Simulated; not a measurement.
Values are calculated unless marked as measured or tabulated.
Db75+, 30 electrons, occupied as [Ar] 3d10 4s2. Code: a radial shooting solver on a logarithmic mesh with Libxc functionals. Model: scalar-relativistic Kohn-Sham, SCAN, spin-polarised, spherical densities, finite nucleus; meta-GGA in the generalised Kohn-Sham scheme; Fermi nuclear charge, rms radius 5.96 fm (estimated from 0.836 A^(1/3) + 0.57 fm).

Normalised radial functions P(r) = r R(r), r in bohr:

```
   r/bohr * 3s, o 3d, + 4s (the largest magnitude, 3.28, reaches the edge; | marks zero, & curves that meet)
0.0006021                             o  + *
0.0007654                             o   + *
0.0009653                             o   +  *
 0.001217                             o    +  *
 0.001547                             o    +   *
 0.001952                             o     +   *
 0.002481                             o     +   *
 0.003129                             o     +    *
 0.003946                             o     +    *
 0.005016                             o     +   *
 0.006326                             o    +   *
 0.007978                             o   +  *
  0.01014                             |o+*
  0.01279                            &|o
  0.01613                       * +   | o
   0.0205                 *    +      |  o
  0.02586              *     +        |    o
  0.03287             *      +        |       o
  0.04146                  *     +    |           o
  0.05228                           * |+               o
  0.06646                             |       + *           o
  0.08382                             |            +        *  o
   0.1057                             |          +             o *
   0.1344                             |+                   o  *
   0.1695                 +           |              o*
   0.2137         +                   |       &
   0.2717           +                 | *o
   0.3426                  +          *o
   0.4356                         +   &
   0.5493                            +&
   0.6927                             &
```

3s: eigenvalue -13407.8 eV, 2 radial nodes at r = 0.0121, 0.0547 bohr, <r> = 0.118 bohr, 90 % of the charge inside 0.174 bohr. 3d: eigenvalue -10242.4 eV, 0 radial nodes, <r> = 0.114 bohr, 90 % of the charge inside 0.174 bohr. 4s: eigenvalue -6649.3 eV, 3 radial nodes at r = 0.0119, 0.0511, 0.137 bohr, <r> = 0.233 bohr, 90 % of the charge inside 0.330 bohr.

The run behind this took 0.19 s (wall time) on one thread (processor not recorded).
